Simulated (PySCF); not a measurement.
AlCl₂H₄NO, neutral, multiplicity 1. Atoms are numbered in the order given.

```xyz
9

Al    -0.2222    -0.2169     0.0000
Cl     0.0271     0.9082    -1.7959
Cl     0.0271     0.9082     1.7959
O     -1.3360    -1.5236     0.0000
H     -2.2918    -1.4330     0.0000
N      1.4109    -1.3760     0.0000
H      1.0876    -2.3480     0.0000
H      1.9910    -1.2280     0.8294
H      1.9910    -1.2280    -0.8294
```

Geometry: r2SCAN-D4/def2-SVP. The structure was generated by enumeration; whether it is a known compound was not checked. The values are those of a single conformer.

Computed with TDA-ωB97X/def2-SVPD in PySCF 2.14.0.

Vertical excitations. Gas-phase values at a fixed geometry. State labels are in the subgroup Cs.

```
state  symmetry  energy (eV)  λ (nm)      f                                                                 main pairs
-----  --------  -----------  ------  -----  -------------------------------------------------------------------------
S1           A"         7.54     165  0.005                                           HOMO→LUMO 61 %, HOMO→LUMO+1 11 %
S2           A"         8.01     155  0.109                                                           HOMO−1→LUMO 64 %
S3           A'         8.13     152  0.144                                                           HOMO−2→LUMO 72 %
S4           A"         8.17     152  0.059      HOMO−4→LUMO 46 %, HOMO−4→LUMO+1 12 %, HOMO−1→LUMO 10 %, HOMO→LUMO 8 %
S5           A'         8.35     148  0.197                                                           HOMO−3→LUMO 75 %
S6           A"         8.65     143  0.002                         HOMO→LUMO+1 58 %, HOMO→LUMO+7 11 %, HOMO→LUMO 11 %
S7           A'         8.69     143  0.129                                       HOMO−5→LUMO 55 %, HOMO−5→LUMO+1 12 %
S8           A"         9.11     136  0.001                    HOMO−1→LUMO+1 41 %, HOMO−4→LUMO+1 13 %, HOMO−1→LUMO 7 %
S9           A'         9.24     134  0.007                  HOMO−2→LUMO+1 39 %, HOMO−3→LUMO+1 20 %, HOMO−2→LUMO+7 8 %
S10          A"         9.25     134  0.024  HOMO−4→LUMO 21 %, HOMO→LUMO+2 14 %, HOMO−4→LUMO+1 11 %, HOMO−1→LUMO+1 8 %
T1           A"         7.32     169      0                          HOMO→LUMO 48 %, HOMO→LUMO+1 13 %, HOMO−4→LUMO 9 %
T2           A"         7.79     159      0      HOMO−1→LUMO 31 %, HOMO→LUMO 16 %, HOMO−4→LUMO 13 %, HOMO−1→LUMO+1 7 %
T3           A'         7.88     157      0                                       HOMO−2→LUMO 54 %, HOMO−2→LUMO+1 13 %
T4           A"         7.99     155      0                      HOMO−1→LUMO 31 %, HOMO−4→LUMO 28 %, HOMO−4→LUMO+1 7 %
```
Triplets are in the Tamm–Dancoff approximation.
